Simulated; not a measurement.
Starting geometry of a relaxation: [Li(OH)]+ (intended: bonds Li1–O2, O2–H3), all coordinates scaled by 1.25.

```xyz
3

Li    -1.0717    -0.9134    -0.8896
O      0.1515     0.1364     0.1264
H      0.9202     0.7770     0.7632
```
Charge +1, spin multiplicity 2.

The numbers are results of frozen-core CCSD(T)/def2-TZVP, unrestricted as run, not measurements.

After 13 energy evaluations the energy has fallen by 15.8 kcal/mol and the intended bonds are there. Against the start: Newly counted as bonds: O2–H3 (1.19 → 0.98 Å). The end point (Cs): minimum.

Final geometry:
```xyz
3

Li    -0.9763    -0.9121    -0.8174
O      0.1149     0.3365     0.1164
H      0.8614     0.5757     0.7010
```

At the end point <S²> of the reference = 0.76. Frozen core orbitals: 1, fewer than the noble-gas cores hold. Bonds are judged by distance (1.2 times the sum of covalent radii, 1.32 for bridging hydrogen, 1.5 where pieces are held stiffly; atoms across a flat four-ring of two O, N, S or halogen bridges, and doubly bridged s-block atoms, are not joined).

The first relaxation and Hessian took about 3.0 core-minutes (a rough figure).
